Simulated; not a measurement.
Consider the ligand exchange at a B–C bond: `OBCB[SiH3]` + `OCF` → `FCOB[SiH3]` + `CBO`.

Program: an electronic-structure code. Geometries: PBE0-D4/def2-TZVP. ΔE: electronic, gas phase. CCSD(T)/CBS adds triple-zeta CCSD(T) − MP2 to the extrapolated MP2 energy (def2 sets, frozen cores). Functionals use def2-TZVPP. HSE06 is defined as in plane-wave codes. One conformer a species, not always the lowest.

`OBCB[SiH3]`:

Z-matrix (Å, degrees):
```
C
B 1 1.574
B 1 1.545 2 105.6
H 1 1.091 2 110.1 3 -124.5
H 1 1.098 2 104.4 3 115.3
O 2 1.354 1 118.4 3 101.7
H 2 1.202 1 121.7 3 -77.4
Si 3 2.017 1 124.4 2 -104.5
H 3 1.202 1 118.4 2 72.1
H 6 0.960 2 113.3 1 179.8
H 8 1.493 3 109.6 1 -123.7
H 8 1.493 3 110.0 1 119.0
H 8 1.490 3 114.2 1 -2.6
```

`OCF`:

Cartesian coordinates in Å:
```
O -0.434 0.973 -0.187
C 0.167 -0.257 -0.160
F -0.675 -1.209 0.382
H -0.509 1.310 0.711
H 1.079 -0.274 0.447
H 0.372 -0.543 -1.193
```

`FCOB[SiH3]`:

```xyz
11

F     1.417    0.505    1.482
C     1.684    0.391    0.147
O     0.778    1.158   -0.577
B    -0.529    0.811   -0.681
Si   -1.410   -0.839    0.117
H     1.611   -0.667   -0.119
H     2.682    0.790   -0.038
H    -1.194    1.594   -1.302
H    -2.256   -0.400    1.262
H    -2.307   -1.453   -0.901
H    -0.475   -1.890    0.608
```

`CBO`:

```xyz
8

C    -0.075    0.782    0.629
B    -0.098   -0.533   -0.208
O     0.636   -0.612   -1.346
H     0.564    1.557    0.200
H     0.263    0.573    1.651
H    -1.090    1.181    0.735
H    -0.754   -1.489    0.127
H     0.555   -1.460   -1.788
```

```tsv
level	ΔE (kcal/mol)	difference from CCSD(T)/CBS
PBE-D4	-24.9	1.5
BLYP-D4	-27.2	-0.8
HSE06-D4	-25.0	1.4
CAM-B3LYP-D4	-28.1	-1.7
ωB97X-V	-26.7	-0.3
ωB97M-V	-26.7	-0.3
B2PLYP	-27.4	-1.0
PBE	-25.0	1.4
BHLYP	-28.0	-1.6
LC-ωPBE	-25.8	0.6
SCS-MP2/def2-TZVPP	-27.1	-0.7
CCSD/def2-TZVPP	-26.8	-0.4
CCSD(T)/def2-TZVPP	-26.8	-0.4
MP2/def2-QZVPP	-26.1	0.3
MP2/CBS(def2)	-26.0	0.4
CCSD/CBS(def2)	-26.5	-0.1
CCSD(T)/CBS	-26.4	0
```

**Question.** What do rigid-rotor, harmonic-oscillator terms from PBE0-D4/def2-TZVP frequencies (298.15 K, 1 bar) make of the CCSD(T)/CBS value? (Estimate.)

**Answer.** The program gave: ΔZPE = +0.1 kcal/mol, ΔH = -26.4 kcal/mol, ΔS = -9 J/(mol·K), ΔG = -25.7 kcal/mol. Modes under 50 cm⁻¹ make the entropy rough.

Largest T1 diagnostic among the species: 0.014.

At CCSD(T), def2-SVP lies −3.3 kcal/mol from the extrapolated value and def2-TZVPP −0.4 kcal/mol. In def2-TZVPP, CCSD(T) changes the Hartree–Fock value by +1.8 kcal/mol (the triples alone add +0.1 kcal/mol) and MP2 changes it by +2.2 kcal/mol. Leaving LDA and LC-ωPBE aside and taking each functional with its dispersion term where it has one, the values, not all of them listed here, spread over 3.6 kcal/mol, from CAM-B3LYP-D4 to revPBE-D4. LDA lies −1.2 kcal/mol from PBE without D4.

CCSD(T)/CBS has its own doubt, a few kJ/mol and more with outer-core shells, so smaller differences from it don't rank the levels.

Wall-clock times of runs on species here (6 to 13 atoms): HSE06-D4/def2-TZVPP single point (2 runs), 1 to 1.4 s each on 2 threads; PBE0-D4/def2-TZVPP single point (4 runs), 0.9 to 3.2 s each on 2 to 4 threads; CAM-B3LYP-D4/def2-TZVPP single point (4 runs), 1.1 to 4.4 s each on 2 to 4 threads; B97M-V/def2-TZVPP single point (4 runs), 2.7 to 11 s each on 2 to 4 threads; MP2/def2-QZVPP single point (4 runs), 4.3 to 27 s each on 2 to 4 threads; PBE0-D4/def2-TZVP vibrational analysis (4 runs), 24 s to 2.9 min each on 2 to 4 threads. They ran on Arm Neoverse V1 or virtual AMD Turin (where recorded). Some hosts were shared, and the program was a development build.
